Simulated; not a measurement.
Reactions of CH8AlNSi2, SMILES `C=[N][Al]([SiH3])[SiH3]`.

Gas-phase electronic energies from the program, PBE0-D4/def2-TZVP geometries. CCSD(T)/CBS adds triple-zeta CCSD(T) − MP2 to the extrapolated MP2 energy (def2 sets, frozen cores). This one scheme is used for every species. DFT in def2-TZVPP. def2 core potentials past Kr. For Sn outer-core shells are correlated without core-valence functions, which leaves a few kJ/mol of doubt a bond. One conformer a species, not always the lowest.

```tsv
reaction	ωB97M-V (kcal/mol)	PBE0-D4 (kcal/mol)	CCSD(T)/CBS(def2) (kcal/mol)
`C=[N][Al]([SiH3])[SiH3]` + `[O]1[AlH][SiH2]1` → `[SiH3][SiH]1[O][AlH]1` + `C=[N][AlH][SiH3]`	1.3	1.8	1.7
`C=[N][Al]([SiH3])[SiH3]` + `C=C(C)[SiH3]` → `C=C([SiH3])C[SiH3]` + `C=[N][AlH][SiH3]`	2.8	6.5	4.2
`C=[N][Al]([SiH3])[SiH3]` + `[OH][SnH3]` → `[SiH3][O][SnH3]` + `C=[N][AlH][SiH3]`	-23.3	-17.7	-22.5
`C=[N][Al]([SiH3])[SiH3]` + `N[SiH](O)F` → `O[SiH](F)N[SiH3]` + `C=[N][AlH][SiH3]`	-10.9	-6.0	-9.6
`C=[N][Al]([SiH3])[SiH3]` + `OBOCF` → `FCOBO[SiH3]` + `C=[N][AlH][SiH3]`	-18.6	-12.9	-17.7
`C=[N][Al]([SiH3])[SiH3]` + `OCS[SiH3]` → `[SiH3]OCS[SiH3]` + `C=[N][AlH][SiH3]`	-18.2	-12.2	-16.8
```

Largest T1 diagnostic: 0.016, for `[SiH3][SiH]1[O][AlH]1`.

Wall times of runs on species here (6 to 15 atoms): PBE0-D4/def2-TZVPP single point (14 runs), 0.8 to 5.5 s each; PBE0-D4/def2-TZVP vibrational analysis (13 runs), 21 s to 4.7 min each. They ran on 2 to 4 threads of various AMD EPYC, Arm Neoverse and Intel Xeon processors (where recorded). Some hosts were shared with other jobs. The program was a development build.
